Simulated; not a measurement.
Calculated with an electronic-structure code (gas phase, PBE0-D4/def2-TZVP geometries, no zero-point term in ΔE). CBS: MP2 limit from def2 TZ/QZ plus the TZ coupled-cluster correction, frozen cores. DFT in def2-TZVPP. B3LYP here is the variant with VWN-RPA as its local correlation; programs differ in this. For Se outer-core shells are correlated without core-valence functions, which leaves a few kJ/mol of doubt a bond. Scalar relativity is left out up to krypton. One conformer a species, not always the lowest.

`C[SiH](N)[SeH]` → `N[SiH2]C[SeH]`  (isomerisation)

`C[SiH](N)[SeH]`:

Z-matrix (Å, degrees):
```
C
Si 1 1.861
H 1 1.092 2 110.8
H 1 1.094 2 110.9 3 -120.7
H 1 1.092 2 110.3 3 119.8
N 2 1.711 1 107.8 3 58.5
Se 2 2.289 1 113.7 3 -57.5
H 2 1.492 1 109.2 3 -174.6
H 6 1.006 2 121.6 1 -176.4
H 6 1.006 2 121.0 1 30.7
H 7 1.468 2 92.9 1 -96.7
```

`N[SiH2]C[SeH]`:

Cartesian coordinates in Å:
```
N 1.477 -0.824 -0.380
Si 0.315 0.387 -0.726
C -0.602 0.786 0.855
Se -1.496 -0.827 1.523
H 1.170 -1.691 0.034
H 2.261 -0.964 -0.996
H -0.731 0.025 -1.732
H 1.060 1.566 -1.249
H 0.103 1.057 1.643
H -1.335 1.586 0.754
H -2.224 -1.102 0.276
```

Q: Is it downhill or uphill in electronic energy at CCSD(T)/CBS, and by how much? (Best estimate.)

A: Computed: Uphill: ΔE = +27.9 kcal/mol.

Q: What do these levels give: r2SCAN-D4, ωB97M-V, PBE0, B3LYP, SCS-MP2/def2-QZVPP, MP2/CBS(def2)? (An estimate is asked.)

A: the program gave: r2SCAN-D4 29.1, ωB97M-V 28.0, PBE0 28.8, B3LYP 27.9, SCS-MP2/def2-QZVPP 27.3, MP2/CBS(def2) 28.8 kcal/mol.

Largest T1 diagnostic among the species: 0.009.

In def2-TZVPP, CCSD(T) changes the Hartree–Fock value by −1.8 kcal/mol (the triples alone add −0.3 kcal/mol) and MP2 changes it by −0.9 kcal/mol. From PBE to PBE0 (25 % exact exchange), in def2-TZVPP and without D4, ΔE moves by +0.7 kcal/mol.

Wall-clock times of runs on species here (11 atoms): PBE0-D4/def2-TZVPP single point (2 runs), 3.1 to 3.6 s each; r2SCAN-D4/def2-TZVPP single point (2 runs), 4.3 to 5.5 s each; wB97M-V/def2-TZVPP single point (2 runs), 11 to 14 s each; MP2/def2-QZVPP single point (2 runs), 23 to 28 s each; PBE0-D4/def2-TZVP relaxation (2 runs), 32 to 33 s each; CCSD(T)/def2-TZVPP single point (2 runs), 2.7 to 3.3 min each. They ran on 4 threads of Arm Neoverse V1 or Arm Neoverse V2. The hosts were shared, so the times are rough. The program was a development build.
